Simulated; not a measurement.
Compare A (`N[CH2][Zn][SiH3]`) with its isomer B (`C[SiH2][NH][ZnH]`).

Gas-phase electronic energies from the program, PBE0-D4/def2-TZVP geometries. CBS: MP2 limit from def2 TZ/QZ plus the TZ coupled-cluster correction, frozen cores. DFT in def2-TZVPP. Scalar relativity is left out up to krypton. One conformer a species, not always the lowest.

A:

```xyz
11

N    -0.478   -0.013   -2.489
C    -0.275   -1.023   -1.436
Zn    0.075   -0.322    0.389
Si    0.481    0.701    2.510
H    -1.263    0.588   -2.272
H     0.330    0.590   -2.578
H     0.548   -1.673   -1.747
H    -1.153   -1.675   -1.420
H    -0.647    1.577    2.946
H     1.704    1.558    2.504
H     0.676   -0.309    3.592
```

B:

```xyz
11

C     0.466   -0.663   -1.217
Si    0.428   -0.758    0.651
N    -0.429    0.602    1.247
Zn   -1.189    1.930    0.257
H    -0.543   -0.678   -1.639
H     1.007   -1.517   -1.631
H     0.973    0.243   -1.561
H     1.833   -0.812    1.161
H    -0.205   -2.051    1.057
H    -0.520    0.670    2.251
H    -1.821    3.035   -0.576
```

(1) Which isomer does CCSD(T)/CBS put lower? Give the gap. (Best estimate.)

(2) Give E(B) − E(A) in kcal/mol with MP2/def2-TZVPP, HF/def2-TZVPP, r2SCAN-D4, CCSD/def2-TZVPP, B2PLYP, CCSD(T)/def2-TZVPP, BLYP-D4. (Best estimate.)

Largest T1 diagnostic: 0.014.

Results:

(1) Computed: B, by 45.6 kcal/mol.

(2) The program gave: MP2/def2-TZVPP -49.1, HF/def2-TZVPP -48.2, r2SCAN-D4 -44.3, CCSD/def2-TZVPP -46.3, B2PLYP -44.8, CCSD(T)/def2-TZVPP -45.9, BLYP-D4 -41.0. None reverses the order clearly.

From BLYP to BHLYP (50 % exact exchange), in def2-TZVPP and without D4, E(B) − E(A) moves by −6.9 kcal/mol. At CCSD(T), def2-SVP lies +5.6 kcal/mol from the extrapolated value and def2-TZVPP −0.3 kcal/mol.

Wall-clock times of runs on species here (11 atoms): BLYP-D4/def2-TZVPP single point (2 runs), 1.4 to 1.6 s each; PBE0-D4/def2-TZVPP single point (2 runs), 2.9 to 4.3 s each; r2SCAN-D4/def2-TZVPP single point (2 runs), 3.4 to 5.5 s each; PBE0-D4/def2-TZVP relaxation (2 runs), 52 to 55 s each; PBE0-D4/def2-TZVP vibrational analysis (2 runs), 91 s to 2.6 min each. They ran on 4 threads of Intel Xeon Platinum 8259CL or Intel Xeon Platinum 8488C (where recorded). Some hosts were shared with other jobs. The program was a development build.
